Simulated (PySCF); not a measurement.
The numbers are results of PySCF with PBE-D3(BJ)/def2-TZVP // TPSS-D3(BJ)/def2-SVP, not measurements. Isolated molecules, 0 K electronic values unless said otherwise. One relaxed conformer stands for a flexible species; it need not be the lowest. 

Reference species: [Cu(H2O)(CH3)] (neutral, multiplicity 1).

```json
{
 "LUMO": "-1.65 eV",
 "charge on the central atom (meta-Löwdin)": "0.29 e",
 "mean_distance_from_the_central_atom_to_its_bonded_neighbours": "1.941 Å"
}
```

After one change: the LUMO falls by 1.55 eV; the charge on the central atom (meta-Löwdin) increases by 0.39 e; the mean distance from the central atom to its bonded neighbours falls by 0.173 Å.

### Question
Name the change that produced these shifts. The new species is one of these.
A. [Cu(NH3)(F)]
B. [Cu(H2O)(CN)]
C. [Cu(CO)(OH)]
D. [Cu(CNH)(CH3)]

### Answer
C, [Cu(CO)(OH)]
